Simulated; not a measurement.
Results of a calculation; reference values are marked as such.
Species: U XXII. Configuration: [Xe] 4f14 5d3.

Level of theory: scalar-relativistic Kohn-Sham, PBEsol, spin-polarised, spherical densities, finite nucleus; open shells are filled with parallel spins first (spin-orbit coupling, left out, can overturn this in heavy ions); Fermi nuclear charge, rms radius 5.8571 fm (a radial shooting solver on a logarithmic mesh with Libxc functionals).

Energy parts (Ry):
part                        energy
total                  -55596.3878
kinetic                 65336.0438
electron-nucleus      -138224.3667
Hartree                 18185.4868
exchange-correlation     -893.5517

Orbitals (lengths in bohr, moments of r in powers of bohr):
orbital  occ.  eigenvalue (Ry)       <r^4>
1s up       1        -8552.246   1.962e-07
1s down     1        -8552.245   1.962e-07
2s up       1        -1627.726  0.00002686
2s down     1        -1627.667  0.00002686
2p up       3        -1359.493  0.00002440
2p down     3        -1359.442  0.00002440
3s up       1        -436.5501   0.0009458
3s down     1        -436.5217   0.0009457
3p up       3        -362.0160    0.001126
3p down     3        -361.9855    0.001125
3d up       5        -297.1638   0.0008675
3d down     5        -297.1177   0.0008675
4s up       1        -136.0962     0.01891
4s down     1        -136.0409     0.01890
4p up       3        -111.6301     0.02606
4p down     3        -111.5763     0.02602
4d up       5        -86.97491     0.03227
4d down     5        -86.91073     0.03215
4f up       7        -60.88389     0.03531
4f down     7        -60.81408     0.03500
5s up       1        -54.53332      0.2896
5s down     1        -54.23663      0.2874
5p up       3        -46.36268      0.4246
5p down     3        -46.02267      0.4230
5d up       3        -37.46409      0.6459
5d down     0        -37.10523      0.6477
6s up       0        -29.03360       2.671
6s down     0        -28.80166       2.705
6p up       0        -25.61066       3.818
6p down     0        -25.41410       3.862

The highest occupied level is 5d up at -509.72 eV. Summed over all electrons, <r^2> = 11.22 bohr^2, which gives a Langevin (diamagnetic) susceptibility term of -8.89 x 10^-6 cm^3/mol. Spin moment in Bohr magnetons: 3. For comparison, the ionisation energy in NIST's Atomic Spectra Database is 525 eV (theoretical). In exact Kohn-Sham theory the highest level is minus the ionisation energy; the functional's error, spin-orbit coupling or QED terms that a run lacks, the filling of open shells and the uncertainty of a tabulated value can all part the two. The spin density at the nucleus is -76.50 e/bohr^3 (1s -2.29, 2s -15.48, 3s 0.58, 4s 11.79, 5s -71.10). The density falls to 0.001 e/bohr^3 at r = 1.72 bohr.

The calculation behind this took 0.29 s on one thread (processor not recorded).
